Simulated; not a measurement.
The numbers below are computed, except where a source is named.
Species: the berkelium ion Bk4+. Configuration: [Rn] 5f7.

Level of theory: Dirac Kohn-Sham, PBE, spin-unpolarised, spherical densities, point nucleus; open shells are shared between the two j in proportion to 2j + 1 (a radial shooting solver on a logarithmic mesh with Libxc functionals).

Energy parts (hartree):
total: -32226.0963
kinetic: 40873.0899
electron-nucleus: -84336.7787
Hartree: 11765.2111
exchange-correlation: -527.6186

Orbitals (lengths in bohr, moments of r in powers of bohr; <r^-3> diverges for s and p1/2; r(max) is where P^2 peaks):
orbital  occ.  eigenvalue (hartree)   <1/r>    r(max)  <r^-3>
1s1/2       2             -4852.970   136.2  0.007332       -
2s1/2       2             -926.3126   34.81   0.04463       -
2p1/2       2             -894.3156   34.64   0.03137       -
2p3/2       4             -710.4794   24.24   0.04098   42900
3s1/2       2             -238.9873   12.56    0.1264       -
3p1/2       2             -224.5265   12.44    0.1167       -
3p3/2       4             -181.5723   9.677    0.1356   10890
3d3/2       4             -159.3337   9.581    0.1039    1949
3d5/2       6             -150.9073   9.058    0.1088    1452
4s1/2       2             -63.98609   5.386    0.2806       -
4p1/2       2             -57.38588   5.265    0.2762       -
4p3/2       4             -45.88826   4.319    0.3123    2961
4d3/2       4             -35.58990   4.144    0.2993   503.0
4d5/2       6             -33.51948   3.960    0.3094   363.8
4f5/2       6             -19.95764   3.713    0.2599   92.82
4f7/2       8             -19.39424   3.644    0.2642   86.24
5s1/2       2             -15.81986   2.427    0.5749       -
5p1/2       2             -13.15927   2.312    0.5885       -
5p3/2       4             -10.26037   1.955    0.6612   743.4
5d3/2       4              -6.39234   1.739    0.7041   107.5
5d5/2       6              -5.95836   1.667    0.7271   76.50
6s1/2       2              -3.56588   1.038     1.200       -
6p1/2       2              -2.75170  0.9324     1.296       -
6p3/2       4              -2.23872  0.7892     1.483   127.0
5f5/2       3              -1.76963   1.192    0.8741   10.71
5f7/2       4              -1.70763   1.164    0.8906   9.730
6d3/2       0              -1.29528  0.5926     1.863   12.08
6d5/2       0              -1.24701  0.5699     1.934   8.534
7s1/2       0              -1.20672  0.4541     2.665       -

The highest occupied level is 5f7/2 at -46.467 eV. For comparison, the ionisation energy in NIST's Atomic Spectra Database is 56 eV (theoretical). In exact Kohn-Sham theory the highest level is minus the ionisation energy, but local and semilocal functionals leave it too shallow, through self-interaction and a potential that decays too fast; potentials with the right tail come closer. Summed over all electrons, <r^2> = 45.80 bohr^2, which gives a Langevin (diamagnetic) susceptibility term of -36.3 x 10^-6 cm^3/mol. The density falls to 0.001 e/bohr^3 at r = 3.27 bohr.

Beside tabulated values, note that spin-unpolarised runs miss the spin-polarisation part of the exchange energy of open shells.

The run behind this needed 0.22 s of wall time on one thread (processor not recorded).
